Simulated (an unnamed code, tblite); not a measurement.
Two members of one family (Series AuX(CO)), computed with the unnamed code in the gas phase; def2 core potentials for Au, no spin–orbit coupling. The two geometries come from different levels. Binding counts from free atoms in the multiplicity of their measured ground term, without zero-point energy. Singlets are spin-restricted. Names give formal oxidation states. A dash marks a value that wasn't run or was left out as unsound. The structures are stationary points that may keep the symmetry of their start.

First: Au(CO)(OMe) (singlet, charge 0, r2SCAN-D4/def2-SVP geometry).

Cartesian coordinates in Å:
```
Au -1.064 0.545 -0.503
C -2.926 0.659 -0.548
O -4.069 0.666 -0.514
O 0.865 0.446 -0.482
C 1.621 -0.401 0.339
H 1.490 -0.185 1.420
H 2.690 -0.255 0.103
H 1.393 -1.475 0.185
```

```tsv
level	HOMO (eV)	LUMO (eV)	gap (eV)	vertical IE (eV)	binding per atom (eV)
PBE-D4/def2-SVP	-5.57	-2.80	2.77	–	4.29
PBE-D4/def2-TZVP	-5.75	-2.88	2.87	8.97	4.26
r2SCAN-D4/def2-TZVP	-5.96	-2.73	3.24	8.92	4.13
PBE0-D4/def2-SVP	-6.81	-2.02	4.79	–	4.08
PBE0-D4/def2-TZVP	-6.98	-2.05	4.93	8.90	4.07
```

Metal–donor distances: 1 × C 1.87 Å, 1 × O 1.93 Å.

Second: Au(CO)(vinyl) (singlet, charge 0, B3LYP-D4/def2-SVP geometry).

```tsv
atom	x (Å)	y (Å)	z (Å)
Au1	0.885	-0.013	-0.734
C2	2.626	-0.529	-1.548
O3	3.619	-0.829	-2.006
C4	-0.895	0.517	0.093
C5	-1.427	-0.001	1.213
H6	-1.480	1.296	-0.417
H7	-0.931	-0.781	1.800
H8	-2.397	0.338	1.600
```

Q: Estimate the same table for the second.

A: 
```
              level  HOMO (eV)  LUMO (eV)  gap (eV)  vertical IE (eV)  binding per atom (eV)
    PBE-D4/def2-SVP      -6.13      -2.93      3.20                 –                   4.56
   PBE-D4/def2-TZVP      -6.23      -3.01      3.23              9.21                   4.53
r2SCAN-D4/def2-TZVP      -6.39      -2.85      3.54              9.17                   4.39
   PBE0-D4/def2-SVP      -7.11      -2.07      5.05                 –                   4.39
  PBE0-D4/def2-TZVP      -7.18      -2.11      5.07              9.18                   4.37
```

Metal–donor distances: 2 × C 1.99 to 2.03 Å. The relaxed triplet lies at 2.16 eV (r2SCAN-D4/def2-TZVP) to 2.69 eV (RPA@PBE/def2-TZVP) from the singlet.

Timing: 44 timed runs behind this (inputs of 8 atoms) took up to 23 s of wall time each (median 3.2 s), on 1 to 4 threads of Arm Neoverse V1. For example: PBE-D4/def2-SVP single point in the unnamed code (2 runs), 0.85 to 0.9 s each on 4 threads; PBE0-D4/def2-SVP single point in the unnamed code (2 runs), 1.1 s each on 4 threads; PBE-D4/def2-TZVP single point in the unnamed code (6 runs), 1.5 to 7.5 s each on 4 threads; r2SCAN-D4/def2-TZVP single point in the unnamed code (6 runs), 3.2 to 18 s each on 4 threads; r2SCAN-D4/def2-SVP relaxation in the unnamed code, 17 s on 4 threads; B3LYP-D4/def2-SVP relaxation in the unnamed code, 23 s on 4 threads. Each time covers all that its run computed. The hosts were shared with other jobs. The unnamed code was a development build.
